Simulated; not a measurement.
Species: the cerium ion Ce21+. Configuration: [Ar] 3d10 4s1.5 4p6 4d1 5s0.5 (fractional occupations, a model configuration). All-electron calculation, Dirac Kohn-Sham, XLYP, spin-unpolarised, spherical densities, finite nucleus; open shells fill j = l - 1/2 first; Fermi nuclear charge, rms radius 4.8771 fm. Program: a radial shooting solver on a logarithmic mesh with Libxc functionals.

Spin-orbit splittings of the eigenvalues, e(l+1/2) - e(l-1/2), with zeta = 2 splitting/(2l+1) and mean radii in bohr:

| shell | occ. | splitting (eV) | zeta (eV) | <r> j=l-1/2 | <r> j=l+1/2 |
|---|---|---|---|---|---|
| 2p | 6 | 447.4 | 298.2 | 0.08787 | 0.09406 |
| 3p | 6 | 89.56 | 59.71 | 0.2657 | 0.2775 |
| 3d | 10 | 19.44 | 7.777 | 0.2479 | 0.2515 |
| 4p | 6 | 23.90 | 15.93 | 0.5979 | 0.6171 |
| 4d | 1 | 4.867 | 1.947 | 0.6254 | 0.6310 |

Timing: the run behind this took 0.15 s of wall time on one thread (processor not recorded).
